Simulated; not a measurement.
Isolated molecules relaxed with PBE0-D4/def2-TZVP; ΔE leaves out vibrations. CCSD(T)/CBS is the MP2 limit (def2-TZVPP, def2-QZVPP) plus CCSD(T) − MP2 in def2-TZVPP, frozen cores. Elements past krypton have def2 core potentials. For Ta outer-core shells are correlated without core-valence functions, which leaves a few kJ/mol of doubt a bond. One conformer a species, not always the lowest.

Consider the redistribution: `[OH][Ta]([OH])([OH])([F])[F]` + `CO[SiH](F)OC` → `C[O][Ta]([OH])([OH])([F])[F]` + `CO[SiH](O)F`.

| level | ΔE (eV) |
| --- | --- |
| MP2/def2-QZVPP | -0.24 |
| MP2/CBS(def2) | -0.23 |

Task: What does CCSD(T)/CBS give? (An estimate is asked.)

Result: The calculation gave: -0.21 eV. The listed levels differ from it by -0.03, -0.02 eV.

Largest T1 diagnostic among the species: 0.018.

In def2-TZVPP, CCSD(T) changes the Hartree–Fock value by −0.07 eV (the triples alone add −0.02 eV) and MP2 changes it by −0.09 eV.

CCSD(T)/CBS has its own doubt, a few kJ/mol and more with outer-core shells, so smaller differences from it don't rank the levels.

Wall time of a run on species here: PBE0-D4/def2-TZVP vibrational analysis, 1.8 min. It ran on 4 threads (processor not recorded). Development build of the program.
